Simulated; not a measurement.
`[CH3][Ga]([Cl])[I]` + `[Cl][GaH][Cl]` → `[Cl][Ga]([Cl])[I]` + `[CH3][GaH][Cl]`  (redistribution)

Calculated with an electronic-structure code (gas phase, PBE0-D4/def2-TZVP geometries, no zero-point term in ΔE). CBS: MP2 limit from def2 TZ/QZ plus the TZ coupled-cluster correction, frozen cores. Functionals use def2-TZVPP. B3LYP here is the variant with VWN-RPA as its local correlation; programs differ in this. HSE06 is defined as in plane-wave codes. Elements past krypton have def2 core potentials. For Ga, I outer-core shells are correlated without core-valence functions, which leaves a few kJ/mol of doubt a bond. Scalar relativity is left out up to krypton.

Q: Is it downhill or uphill in electronic energy at CCSD(T)/CBS, and by how much? (Best estimate.)

A: the program gave: Uphill: ΔE = +4.3 kcal/mol.

Q: What do these levels give: revPBE-D4, B3LYP-D4, r2SCANh-D4, HSE06-D4, BLYP, B3LYP, r2SCANh, BHLYP, LC-ωPBE, CCSD(T)/def2-TZVPP, SCS-MP2/def2-QZVPP, MP2/CBS(def2)? (An estimate is asked.)

A: the program gave: revPBE-D4 3.9, B3LYP-D4 4.1, r2SCANh-D4 4.3, HSE06-D4 4.2, BLYP 4.3, B3LYP 4.2, r2SCANh 4.3, BHLYP 4.2, LC-ωPBE 4.0, CCSD(T)/def2-TZVPP 3.9, SCS-MP2/def2-QZVPP 4.2, MP2/CBS(def2) 4.3 kcal/mol.

Largest T1 diagnostic among the species: 0.011.

Leaving LDA and LC-ωPBE aside and taking each functional with its dispersion term where it has one, the values, not all of them listed here, spread over 0.5 kcal/mol, from B97M-V to r2SCAN-D4.

Wall times of runs on species here (4 to 7 atoms): revPBE-D4/def2-TZVPP single point (4 runs), 0.75 to 3.4 s each; PBE0-D4/def2-TZVP vibrational analysis (4 runs), 21 s to 4.1 min each. They ran on 2 to 4 threads of Intel Xeon 6975P-C (where recorded). Some hosts were shared, so the times are rough. The program was a development build.
